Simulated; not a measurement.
All-electron atom: Dy13+ in [Kr] 4d10 4f6 5s1. Method: Dirac Kohn-Sham, relativistic LDA (MacDonald-Vosko exchange, VWN5 correlation), spin-unpolarised, spherical densities, finite nucleus; open shells fill j = l - 1/2 first; Fermi nuclear charge, rms radius 5.2218 fm; computed with a radial shooting solver on a logarithmic mesh with Libxc functionals.

Normalised radial functions P(r) = r R(r) (large component), r in bohr:

r           4p1/2    5s1/2
0.003283   0.0395   0.1383
0.004309   0.0567   0.1618
0.00561    0.0810   0.1834
0.007306   0.1158   0.2000
0.009589   0.1667   0.2060
0.01249    0.2343   0.1931
0.01626    0.3221   0.1529
0.02134    0.4304   0.0751
0.02779    0.5392  -0.0365
0.03618    0.6206  -0.1691
0.0475     0.6209  -0.2881
0.06185    0.4742  -0.3242
0.08053    0.1387  -0.2199
0.1057    -0.3604   0.0441
0.1376    -0.8045   0.3449
0.1792    -0.9064   0.4698
0.2352    -0.4186   0.2186
0.3063     0.5039  -0.3065
0.3989     1.3457  -0.6755
0.5236     1.5805  -0.4357
0.6817     1.1746   0.3304
0.8877     0.5819   1.0302
1.165      0.1764   1.1265
1.517      0.0317   0.6913
1.976      0.0028   0.2404
2.593      0.0001   0.0402
3.377      0.0000   0.0030

4p1/2: eigenvalue -570.32 eV, 2 radial nodes at r = 0.0874, 0.267 bohr, <r> = 0.534 bohr, 90 % of the charge inside 0.775 bohr. 5s1/2: eigenvalue -261.71 eV, 4 radial nodes at r = 0.0257, 0.102, 0.264, 0.615 bohr, <r> = 1.09 bohr, 90 % of the charge inside 1.53 bohr.

Timing: the calculation behind this took 0.12 s of wall time on one thread (processor not recorded).
